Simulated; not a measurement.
Reaction (formal exchange of groups at a Zn–C bond): `O[C](F)(Cl)[ZnH]` + `C#CO` → `C#[C][ZnH]` + `OC(O)(F)Cl`

Isolated molecules relaxed with PBE0-D4/def2-TZVP; ΔE leaves out vibrations. CCSD(T)/CBS is the MP2 limit (def2-TZVPP, def2-QZVPP) plus CCSD(T) − MP2 in def2-TZVPP, frozen cores. This one scheme is used for every species. Functionals use def2-TZVPP. B3LYP here is the variant with VWN-RPA as its local correlation; programs differ in this. HSE06 is defined as in plane-wave codes. Scalar relativity is left out up to krypton. Each species was taken in one conformer, which may not be the lowest.

CCSD(T)/CBS gives -129.6 kJ/mol.

Question: Another level gave -101.1 kJ/mol. Which?
A. B3LYP-D4/def2-TZVPP
B. HSE06-D4/def2-TZVPP
C. LC-ωPBE/def2-TZVPP
D. PBE-D4/def2-TZVPP

Answer: D. PBE-D4 -101.1, HSE06-D4 -115.3, B3LYP-D4 -111.0, LC-ωPBE -123.1 kJ/mol.

Largest T1 diagnostic among the species: 0.016.

From BLYP to BHLYP (50 % exact exchange), in def2-TZVPP and without D4, ΔE moves by −28.3 kJ/mol. At CCSD(T), def2-SVP lies −13.5 kJ/mol from the extrapolated value and def2-TZVPP −9.7 kJ/mol.

CCSD(T)/CBS has its own doubt, a few kJ/mol, so smaller differences from it don't rank the levels.

Wall-clock times of runs on species here (5 to 7 atoms): PBE-D4/def2-TZVPP single point (4 runs), 0.5 to 2.8 s each; PBE0-D4/def2-TZVP vibrational analysis (3 runs), 10 s to 1.9 min each. They ran on 2 to 4 threads of various Arm Neoverse and Intel Xeon processors. The hosts were shared with other jobs. The program was a development build.
